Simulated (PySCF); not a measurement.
# A survey of 31P NMR shifts

[PySCF 2.14.0 with density-fitted response routines: geometry from GFN2-xTB; σ from GIAO-PBE0/pcSseg-1; relativity neglected; equivalent nuclei averaged; no solvent model; a single conformation]

Shieldings were converted by a linear fit to measured shifts: 31P: δ = 270.09 − 0.828σ (rms 18.1 ppm, 64 shifts vs H3PO4, solution or neat liquid). A few per cent of atoms miss by over 2 rms, more outside the fitted compound classes.

(1) Give the 31P shifts of `CCC[P@@H](=O)CCCO`, `CC[P@](C)(=O)CCOC`.

(2) Match the shifts 207.9, 154.8, 12.7, -6.4 ppm to `N#Cc1cpc2ccccc2c1`, `C#CCP1(=O)CCOCC1`, `CC(C)C[P@@H](C)=S`, `FC(F)(F)c1occ([SiH3])p1`.

Answers

(1) 
```tsv
compound	environment	δ (ppm)
CCC[P@@H](=O)CCCO	phosphorus bonded to 2 C, O, H	9.6
CC[P@](C)(=O)CCOC	phosphorus bonded to 3 C, O	16.7
```

(2) 207.9: N#Cc1cpc2ccccc2c1 (phosphorus bonded to 2 C, in a 6-membered ring); 154.8: FC(F)(F)c1occ([SiH3])p1 (phosphorus bonded to 2 C, in a 5-membered ring); 12.7: C#CCP1(=O)CCOCC1 (phosphorus bonded to 3 C, O, in a 6-membered ring); -6.4: CC(C)C[P@@H](C)=S (phosphorus bonded to 2 C, S, H).

Run times: 6 timed runs behind this (PBE0/pcSseg-1 NMR shielding; inputs of 14 to 24 atoms) took 48 s to 2.8 min of wall time each (median 1.9 min), on one thread of Arm Neoverse V1 or Arm Neoverse V2 (where recorded). Some hosts were shared with other jobs.
